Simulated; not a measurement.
Reactions of CH4GaNO (`N=[CH][GaH][OH]`).

Isolated molecules relaxed with PBE0-D4/def2-TZVP; ΔE leaves out vibrations. CBS: MP2 limit from def2 TZ/QZ plus the TZ coupled-cluster correction, frozen cores. This one scheme is used for every species. For Ga, Se outer-core shells are correlated without core-valence functions, which leaves a few kJ/mol of doubt a bond. Scalar relativity is left out up to krypton. Each species was taken in one conformer, which may not be the lowest.

(1) Order these by ΔE at CCSD(T)/CBS, lowest first. (Best estimate.)
A. `N=[CH][GaH][OH]` + H₂S → `[OH][GaH][SH]` + `C=N`
B. `N=[CH][GaH][OH]` + `NCS` → `N=CNCS` + `[OH][GaH2]`
C. `N=[CH][GaH][OH]` + `OCF` → `N=COCF` + `[OH][GaH2]`
D. `N=[CH][GaH][OH]` + `F[SiH3]` → `[OH][GaH][SiH2]F` + `C=N`
E. `N=[CH][GaH][OH]` + `S=C[SiH2][SeH]` → `[OH][GaH][CH]=S` + `N=C[SiH2][SeH]`

Largest T1 diagnostic: 0.016, for `[OH][GaH][CH]=S`.

## Answers

(1) A (-27.4 kcal/mol), B (-11.5 kcal/mol), D (-5.9 kcal/mol), E (-2.2 kcal/mol), C (+4.2 kcal/mol).

Wall times of runs on species here: PBE0-D4/def2-TZVP vibrational analysis (11 runs), 2.9 s to 2.2 min each. They ran on 2 to 4 threads of various Arm Neoverse and Intel Xeon processors (where recorded). Some shared hosts; development build.
